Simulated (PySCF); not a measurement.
PBE against PBE0 for molecules with a metal or metalloid centre: dipole moment.

Values in D, from PySCF. Where two bases are given, the first is that of PBE. PBE0 is a level with its own limits.

| system | basis | PBE | PBE0 | PBE − PBE0 |
|---|---|---|---|---|
| In(H)(I)2 singlet | def2-TZVP | 1.45 | 1.60 | -0.15 |
| In(OAc)(OMe)2 singlet | def2-SVP | 2.73 | 2.95 | -0.21 |
| Te(NMe2)(GeH3) singlet | def2-TZVP | 0.76 | 0.68 | 0.08 |
| [CH3][Al]([CH3])[Ge]([Cl])([Cl])[Cl] singlet | def2-TZVP | 4.91 | 4.98 | -0.07 |
| N[SiH2][SiH2][SiH2]F singlet | def2-TZVP | 2.79 | 2.88 | -0.10 |
| Sn(H)2(OEt)(NH2) singlet | def2-TZVP | 2.11 | 2.23 | -0.12 |
| F[SiH2]c1cc[c]([Ge]([Cl])([Cl])[Cl])cc1 singlet | def2-SVP | 2.29 | 2.44 | -0.14 |
| Si(Vi)(NH2)3 singlet | def2-TZVP | 0.90 | 0.92 | -0.02 |
| B(H)2(Me)(py) singlet | def2-SVP | 5.96 | 6.35 | -0.38 |
| F[SiH2][SiH2]F singlet | def2-TZVP | 1.81 | 1.98 | -0.17 |
| Sn(OH)(SeH)3 singlet | def2-TZVP | 0.66 | 0.73 | -0.07 |
| Ge(OH)(OMe)(NH2)2 singlet | def2-TZVP | 1.08 | 1.11 | -0.04 |
| N[SiH2]S[Si](O)(O)O singlet | def2-TZVP | 2.94 | 3.09 | -0.15 |
| Ba(Cl)2 singlet | def2-TZVP | 7.11 | 7.43 | -0.32 |
| Ge(F)(NH2)3 singlet | def2-TZVP | 0.26 | 0.25 | 0.01 |
| Sn(Cl)(Br)2(OH) singlet | def2-TZVP | 1.11 | 1.13 | -0.02 |
| Si(F)(Br)2(Et) singlet | def2-TZVP | 2.22 | 2.29 | -0.08 |
| Sn(OH)2(OEt)2 singlet | def2-SVP | 0.48 | 0.57 | -0.08 |
| Se(SiH3)(GeH3) singlet | def2-TZVP | 0.97 | 1.07 | -0.11 |
| F[SiH2]CC[Si](Cl)(Cl)Cl singlet | def2-TZVP | 1.47 | 1.59 | -0.12 |
| CB(C)[SiH2][Si](Cl)(Cl)Cl singlet | def2-TZVP | 2.56 | 2.71 | -0.15 |
| Ga(Vi)(OH)(OMe) singlet | def2-TZVP | 1.82 | 1.99 | -0.17 |
| Ge(H)2(OMe)(OEt) singlet | def2-TZVP | 1.59 | 1.78 | -0.19 |
| F[SiH](F)CC[Si](Cl)(Cl)Cl singlet | def2-TZVP | 1.14 | 1.25 | -0.11 |

What do these rows say about the size and sign of the difference from PBE0?

The mean difference from PBE0 is -0.12 D (median -0.11) and the mean absolute one 0.13 D (median 0.11); PBE lies above in 2 and below in 22 of 24 cases. It is closest for Ge(F)(NH2)3 singlet (0.01), Sn(Cl)(Br)2(OH) singlet (-0.02), Si(Vi)(NH2)3 singlet (-0.02) and furthest off for B(H)2(Me)(py) singlet (-0.38), Ba(Cl)2 singlet (-0.32), In(OAc)(OMe)2 singlet (-0.21).
